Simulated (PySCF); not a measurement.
NICS in rings of unrelated molecules.

Probes without a nucleus sit at each ring's centroid and 1 Å off its mean plane on both sides; NICS is minus the shielding there, NICSzz its component along the normal. Level: GIAO PBE0/pcSseg-1 (PySCF, non-relativistic, gas phase) on the GFN2-xTB geometries, one conformer each. Atom numbers follow the mapped SMILES.

Question: Order these rings by mean NICS(1)zz, lowest (most negative) first (ppm).
A. ring C6–C7–C8–O9–C10 in `[F:1][C:2]([F:3])([F:4])[CH2:5][C@H:6]1[CH:7]=[CH:8][O:9][CH2:10]1`
B. ring C4–C5–C6–C7–C8–C9 in `[O:1]=[C:2]([Cl:3])[c:4]1[cH:5][cH:6][cH:7][cH:8][c:9]1[SiH3:10]`
C. ring N5–C6–C7 in `[CH3:1][CH2:2][C@H:3]([CH3:4])[N:5]1[CH2:6][CH2:7]1`
D. ring C4–C5–C6–C7 in `[CH3:1][NH:2][CH2:3][CH:4]1[CH2:5][CH2:6][CH2:7]1`
E. ring Si3–C5–C6–C7 in `[CH3:1][O:2][Si:3]1([NH2:4])[CH2:5][CH2:6][CH2:7]1`
F. ring C3–C4–C5–C6–C10–C11 in `[CH3:1][O:2][c:3]1[cH:4][cH:5][c:6]([C:7]([CH3:8])=[O:9])[cH:10][cH:11]1`
G. ring C3–C4–C5–C7–C8 in `[CH2:1]=[CH:2][C@@H:3]1[CH2:4][C:5]([F:6])=[CH:7][C@@H:8]1[C:9]#[N:10]`

Answer: B (-27.8), F (-25.2), C (-22.1), A (-2.8), G (-1.4), E (1.4), D (4.7).

```
                     SMILES                                                     ring  NICS(0)  NICS(1)  NICS(1)zz  HOMA  rms pucker (Å)  ring atoms with four or more neighbours
      O=C(Cl)c1ccccc1[SiH3]         6-membered carbocycle; formal bonds all aromatic     -7.9    -11.3      -27.8  0.98            0.00                                        0
         COc1ccc(C(C)=O)cc1         6-membered carbocycle; formal bonds all aromatic     -8.8    -10.8      -25.2  0.98            0.00                                        0
            CC[C@H](C)N1CC1          3-membered ring with N; formal bonds all single    -46.2     -7.8      -22.1     –            0.00                                        2
      FC(F)(F)C[C@H]1C=COC1  5-membered ring with O; formal bonds 1 double, 4 single     -4.4     -2.3       -2.8     –            0.01                                        2
C=C[C@@H]1CC(F)=C[C@@H]1C#N   5-membered carbocycle; formal bonds 1 double, 4 single     -5.2     -3.1       -1.4     –            0.10                                        3
             CO[Si]1(N)CCC1         4-membered ring with Si; formal bonds all single     -1.2     -1.7        1.4     –            0.08                                        4
                  CNCC1CCC1           4-membered carbocycle; formal bonds all single      0.8     -0.1        4.7     –            0.07                                        4
```

NICS(0) gives another order. The isotropic NICS(1) gives another order. HOMA uses Krygowski's 1993 parameters; it is left out where a ring has a four-coordinate atom, a triple bond, no multiple bond or a kind of bond without parameters. NICS(1) and NICS(1)zz are means over the two faces.

Time and hardware: 7 timed runs behind this (PBE0/pcSseg-1 NMR shielding; inputs of 17 to 21 atoms) took 25 to 66 s of wall time each (median 38 s), on one thread of various Arm Neoverse processors (where recorded). Some hosts were shared with other jobs.
